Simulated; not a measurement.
The numbers below are computed, except where a source is named.
Species: neutral meitnerium. Configuration: [Rn] 5f14 6d7 7s2 (a chosen configuration; the ground configuration is not known). Level of theory: non-relativistic Kohn-Sham, LDA (Slater exchange, Perdew-Wang correlation), spin-unpolarised, spherical densities, point nucleus; relativity is left out, which matters for an element this heavy (a radial shooting solver on a logarithmic mesh with Libxc functionals).

Radial electron density D(r) = 4 pi r^2 rho(r):

```
   r/bohr * D(r) (the largest magnitude, 212, reaches the edge; | marks zero)
 0.001675 |     *
 0.001965 |       *
 0.002306 |         *
 0.002706 |           *
 0.003176 |               *
 0.003727 |                  *
 0.004373 |                      *
 0.005132 |                          *
 0.006071 |                             *
 0.007124 |                                 *
 0.008361 |                                   *
 0.009811 |                                    *
  0.01151 |                                    *
  0.01351 |                                   *
  0.01586 |                                  *
  0.01861 |                                  *
  0.02184 |                                    *
  0.02562 |                                        *
  0.03007 |                                              *
  0.03557 |                                                   *
  0.04174 |                                                     *
  0.04899 |                                                    *
  0.05749 |                                                 *
  0.06746 |                                               *
  0.07917 |                                                 *
   0.0929 |                                                     *
    0.109 |                                                      *
   0.1279 |                                                  *
   0.1501 |                                           *
   0.1776 |                                       *
   0.2084 |                                         *
   0.2446 |                                          *
    0.287 |                                    *
   0.3368 |                        *
   0.3953 |                 *
   0.4638 |                *
   0.5443 |                  *
   0.6388 |                *
   0.7496 |           *
   0.8797 |       *
    1.041 |     *
    1.221 |    *
    1.433 |   *
    1.682 | *
    1.973 | *
    2.316 |*
    2.718 |*
    3.189 *
    3.743 *
    4.392 *
    5.195 *
    6.097 *
    7.155 *
    8.396 *
    9.853 *
    11.56 *
```

D(r) has 5 maxima, at r = 0.0105, 0.0428, 0.106, 0.233, 0.549 bohr, and minima at 0.0173, 0.0685, 0.178, 0.428 bohr, inside which lie 1.88, 11.39, 31.73, 61.87 electrons.

Run time: the calculation behind this took 0.14 s on one thread (processor not recorded).
